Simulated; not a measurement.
trans-NiMe2(CO)2 (C₄H₆NiO₂) was relaxed with PBE0-D4 (def2-SVP) in these states: neutral singlet, neutral triplet. The geometries follow in no particular order.

A:

```tsv
atom	x (Å)	y (Å)	z (Å)
Ni1	-0.279	-0.106	-0.695
C2	-0.064	-1.550	0.664
H3	-0.434	-2.497	0.235
H4	-0.644	-1.314	1.569
H5	0.995	-1.669	0.939
C6	-2.056	0.206	-0.254
O7	-3.008	0.442	0.320
C8	0.338	1.654	0.016
H9	0.195	2.420	-0.766
H10	1.404	1.608	0.286
H11	-0.245	1.934	0.906
C12	1.345	-0.476	-1.515
O13	2.452	-0.653	-1.704
```

B:

```xyz
13

Ni   -0.006   -0.001    0.001
C    -1.894    0.520   -0.304
H    -2.056    1.607   -0.243
H    -2.491    0.043    0.494
H    -2.291    0.180   -1.272
C     0.215    1.389    1.075
O     0.369    2.281    1.760
C     1.882   -0.529    0.314
H     2.495   -0.026   -0.454
H     2.046   -1.613    0.220
H     2.258   -0.221    1.301
C    -0.204   -1.376   -1.093
O    -0.323   -2.256   -1.800
```

Problem. Judge from the bond lengths which geometry belongs to which state (an estimate).

Solution. A is the neutral triplet (Ni1–C12 1.857 Å, Ni1–C6 1.857 Å, Ni1–C2 1.995 Å); B is the neutral singlet (Ni1–C12 1.768 Å, Ni1–C6 1.770 Å, Ni1–C2 1.983 Å).

The name describes the singlet; other states may take another shape.

Time and hardware: of two timed runs behind this (PBE0-D4/def2-SVP relaxation; inputs of 13 atoms), the shorter took 19 s of wall time and the longer 3.4 min, on 4 threads of Arm Neoverse N1. Launch command: `dft run in.yaml --threads 4 --pin off --events-out ev --progress --plain --max-ram 4787MiB`. The hosts were shared, and the program was a development build.
